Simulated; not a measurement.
Species: the einsteinium ion Es27+. Configuration: [Xe] 4f14 5d4.

Calculated with a radial shooting solver on a logarithmic mesh with Libxc functionals: Dirac Kohn-Sham, PBE, spin-unpolarised, spherical densities, point nucleus; open shells fill j = l - 1/2 first.

Energy parts (hartree):
total: -33719.5320
kinetic: 43483.2581
electron-nucleus: -87109.2487
Hartree: 10427.3503
exchange-correlation: -520.8917

Orbitals (lengths in bohr, moments of r in powers of bohr):
| orbital | occ. | eigenvalue (hartree) | <r^4> | <r^2> | <r> | <1/r> |
|---|---|---|---|---|---|---|
| 1s1/2 | 2 | -5134.008 | 1.303e-07 | 0.0002104 | 0.01216 | 142.0 |
| 2s1/2 | 2 | -1008.196 | 0.00001699 | 0.003062 | 0.05020 | 36.48 |
| 2p1/2 | 2 | -974.7306 | 9.510e-06 | 0.002075 | 0.04023 | 36.29 |
| 2p3/2 | 4 | -770.4771 | 0.00002059 | 0.003233 | 0.05148 | 24.82 |
| 3s1/2 | 2 | -279.9220 | 0.0006026 | 0.01988 | 0.1312 | 13.13 |
| 3p1/2 | 2 | -264.8485 | 0.0005047 | 0.01773 | 0.1228 | 13.00 |
| 3p3/2 | 4 | -216.7949 | 0.0008828 | 0.02375 | 0.1428 | 9.950 |
| 3d3/2 | 4 | -193.9084 | 0.0005471 | 0.01764 | 0.1226 | 9.853 |
| 3d5/2 | 6 | -184.6152 | 0.0006383 | 0.01921 | 0.1284 | 9.292 |
| 4s1/2 | 2 | -93.10730 | 0.01161 | 0.09016 | 0.2823 | 5.651 |
| 4p1/2 | 2 | -86.19024 | 0.01159 | 0.08906 | 0.2795 | 5.529 |
| 4p3/2 | 4 | -73.05814 | 0.01887 | 0.1142 | 0.3172 | 4.488 |
| 4d3/2 | 4 | -62.36199 | 0.01870 | 0.1109 | 0.3104 | 4.321 |
| 4d5/2 | 6 | -60.00327 | 0.02122 | 0.1184 | 0.3211 | 4.124 |
| 4f5/2 | 6 | -45.95459 | 0.01906 | 0.1058 | 0.3023 | 3.896 |
| 4f7/2 | 8 | -45.29315 | 0.02019 | 0.1092 | 0.3073 | 3.823 |
| 5s1/2 | 2 | -39.74262 | 0.1605 | 0.3429 | 0.5545 | 2.676 |
| 5p1/2 | 2 | -36.79726 | 0.1776 | 0.3590 | 0.5663 | 2.580 |
| 5p3/2 | 4 | -32.91530 | 0.2648 | 0.4401 | 0.6276 | 2.214 |
| 5d3/2 | 4 | -28.45450 | 0.3260 | 0.4835 | 0.6558 | 2.068 |
| 5d5/2 | 0 | -27.78063 | 0.3586 | 0.5077 | 0.6722 | 2.002 |

The highest occupied level is 5d3/2 at -774.29 eV. For comparison, the ionisation energy in NIST's Atomic Spectra Database is 790 eV (theoretical). In exact Kohn-Sham theory the highest level is minus the ionisation energy, but local and semilocal functionals leave it too shallow, through self-interaction and a potential that decays too fast; potentials with the right tail come closer.

Beside tabulated values, note that spin-unpolarised runs miss the spin-polarisation part of the exchange energy of open shells.

Run time: the calculation behind this needed 0.16 s of wall time on one thread (processor not recorded).
